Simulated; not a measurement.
Program: an electronic-structure code.

input.yaml

```yaml
crystal:
  periodic: [false, false, false]
  atoms:
    - { symbol: C, position_ang: [-0.059462, 2.115415, 0.288319] }
    - { symbol: C, position_ang: [-0.067567, 0.803386, 0.114585] }
    - { symbol: "N", position_ang: [-0.016465, -0.395896, 0.001511] }
    - { symbol: Al, position_ang: [0.105779, -2.131367, -0.326306] }
    - { symbol: H, position_ang: [0.444909, 2.727256, -0.464463] }
    - { symbol: H, position_ang: [-0.557336, 2.602702, 1.118883] }
    - { symbol: H, position_ang: [0.053794, -2.760778, -1.690327] }
    - { symbol: H, position_ang: [0.090538, 2.215415, 0.288319] }
basis:
  gaussian: { orbitals: def2-SVP }
hamiltonian:
  xc: pbe0
  dispersion: d4
md:
  timestep: 0.5
  n_steps: 25
  ensemble: nvt_langevin
  temperature: 50.0
  initial_velocities: maxwell_boltzmann
  seed: 846025
  friction: 0.001
scf:
  lower_state_search: "off"
```

Launched with:

```bash
$ dft run input.yaml --threads 1 --pin off --max-ram 2048MiB --backend cpu --events-out ev --progress --plain --runs-dir out
```

Problem. Is this a sound run?

Solution. The last atom was typed 0.18 Å from the first. The program accepted the input, but its numbers aren't properties of this system. The run went to its last step.

```
md step     0: t =     0.00 fs  T =    43.7 K  F+E_penalty+E_count = -9977.98062326 eV  E_kin = 0.045241 eV  (19 SCF iters)
md step     1: t =     0.50 fs  T = 1227537.9 K  F+E_penalty+E_count = -10206.68405362 eV  E_kin = 1269.372342 eV  (43 SCF iters)
[... lines left out ...]
Total energy: -10193.90943884 eV, -374.6192621975 hartree
Atom 0 at    -4.113649    -0.050853     0.372943 Å, force     0.532154     0.153072     0.015623 eV/Å
Atom 1 at    -0.103664     0.656120     0.101733 Å, force    -1.881185    -6.918363     0.126797 eV/Å
Atom 2 at     0.071690    -0.539945    -0.063016 Å, force    -0.228486     6.684650     0.681661 eV/Å
Atom 3 at     0.114570    -2.157618    -0.335025 Å, force    -0.028976    -4.839646    -0.921743 eV/Å
Atom 4 at    -0.191908     1.618308     0.147414 Å, force     1.225576     6.174036    -0.016123 eV/Å
Atom 5 at    -1.678914     1.424383     0.602417 Å, force     0.328665    -1.433357    -0.264657 eV/Å
Atom 6 at    -0.002366    -2.729831    -1.851675 Å, force     0.052678     0.179934     0.378447 eV/Å
Atom 7 at    49.167834    34.670306     0.575664 Å, force    -0.000426    -0.000325    -0.000007 eV/Å
Dipole moment:    -5.786784    -4.663795    -0.169971 e Å
```

Run time: the PBE0-D4/def2-SVP dynamics run behind this (8 atoms in its input) took 55 s of wall time on one thread of Arm Neoverse V2. The host was shared, so the time is rough. The program was a development build.
